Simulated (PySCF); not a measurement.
Atoms are numbered as in `[Se:1]=[P@:2]12[CH2:3][CH2:4][C@H:5]([CH2:6][CH2:7]1)[CH2:8]2`. Hydrogens are named by the atom that carries them. Ha(C6), Ha(C7) are cis to C4 on the ring; Ha(C3), Ha(C4) are cis to C6 on the ring; Hb(C6), Hb(C7) are trans to C4 on the ring; Hb(C3), Hb(C4) are trans to C6 on the ring.

Geometry: PBE0-D3(BJ)/def2-SVP; GIAO absolute shieldings from PySCF, gas phase, non-relativistic, averaged over equivalent atoms.

At CAM-B3LYP/pcSseg-1 (222 basis functions, 64 s wall time on 1 thread of an Arm Neoverse V1, shared host):
```tsv
atoms	σ (ppm)
Se1	2219.1
P2	241.0
C8	141.4
C5	147.2
C3/C7	149.9
C4/C6	150.4
H(C5)	29.38
Hb(C4)/Hb(C6)	29.61
Ha(C4)/Ha(C6)	29.75
Ha(C3)/Ha(C7)	29.88
Hb(C3)/Hb(C7)	29.90
H(C8)	30.14
```

**Question.** Estimate the result of repeating the calculation with PBE0/pcSseg-1.

**Answer.** 
```
        atoms  σ at PBE0/pcSseg-1  change
          Se1              2265.4   +46.3
           P2               262.1   +21.1
           C8               143.6    +2.2
           C5               149.2    +2.0
        C3/C7               152.0    +2.1
        C4/C6               152.1    +1.7
        H(C5)               29.26   -0.12
Hb(C4)/Hb(C6)               29.50   -0.11
Ha(C4)/Ha(C6)               29.63   -0.12
Ha(C3)/Ha(C7)               29.76   -0.12
Hb(C3)/Hb(C7)               29.78   -0.12
        H(C8)               30.02   -0.12
```

The largest change is at Se1 (selenium bonded to P). Cost: 222 basis functions, 45 s wall time on 1 thread of an Arm Neoverse V1, shared host. The order of the carbon signals is the same at both levels.

Relativistic effects, spin–orbit coupling among them, are left out; they matter for Se and for the light atoms bonded to it.
